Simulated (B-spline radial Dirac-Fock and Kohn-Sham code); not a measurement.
## Relativistic shifts of the levels of Lr⁹¹⁺

System: the Lr⁹¹⁺ ion in the configuration [Ne] 3s2.

Both columns are ΔSCF binding energies of the configuration average from a radial finite-basis atomic code: non-relativistic Hartree-Fock with a point nucleus, and Dirac-Fock with a finite nucleus and the Coulomb interaction alone, averaged over the two j levels with weights 2j+1.

| shell | Hartree-Fock (eV) | Dirac-Fock (eV) | shift (eV) | shift (%) |
| --- | --- | --- | --- | --- |
| 1s | 137188.0 | 164181.5 | +26993.53 | +19.68 |
| 2s | 31737.8 | 39796.3 | +8058.56 | +25.39 |
| 2p | 31168.3 | 34257.1 | +3088.79 | +9.91 |
| 3s | 13512.0 | 16077.3 | +2565.32 | +18.99 |

Relativity binds 1s, 2s, 2p, 3s more strongly, among those listed most of all 2s in relative terms.

Values without a named source are computed, but for edge energies of neutral atoms, which are taken from tables.
